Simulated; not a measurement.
Mulliken charges of CH3Cl3FNW (`C[N]=[W]([F])([Cl])([Cl])[Cl]`) from B3LYP/def2-TZVPP (PBE0-D4/def2-TZVP geometry).

```csv
atom,x (Å),y (Å),z (Å),charge (e)
C1,0.340,-1.762,-0.019,-0.132
N2,0.041,-0.383,-0.001,-0.249
W3,-0.293,1.282,0.019,1.015
F4,-2.156,1.388,0.178,-0.298
Cl5,-0.644,1.791,-2.200,-0.243
Cl6,-0.263,1.812,2.261,-0.243
Cl7,1.808,2.192,-0.165,-0.229
H8,-0.174,-2.240,-0.858,0.127
H9,0.005,-2.225,0.914,0.127
H10,1.418,-1.906,-0.127,0.125
```

Task: By hand: the dipole of these point charges (1 e Å = 4.8032 D).

Result: Σ q r = (0.252, -0.967, -0.017) e Å, of length 0.999 e Å = 4.80 D.

Task: How does the dipole of the full density compare? (Best estimate.)

Result: The calculation gave: (0.204, -0.779, -0.013) e Å, 3.87 D; the point charges give 1.24 times that, at 0° from its direction.

Point charges leave out the atoms' own dipoles, such as those of lone pairs, and Mulliken's split depends on the basis, so the two needn't agree.

B3LYP here is the variant with VWN-RPA as its local correlation; programs differ in this.

Wall times of runs on this molecule (10 atoms): PBE0-D4/def2-TZVPP single point, 4.3 s; PBE0-D4/def2-TZVP relaxation, 77 s; PBE0-D4/def2-TZVP vibrational analysis, 1.9 min. They ran on one NVIDIA H100 GPU, with 2 threads of AMD EPYC 7R13. The hosts and some GPUs were shared, and the program was a development build.
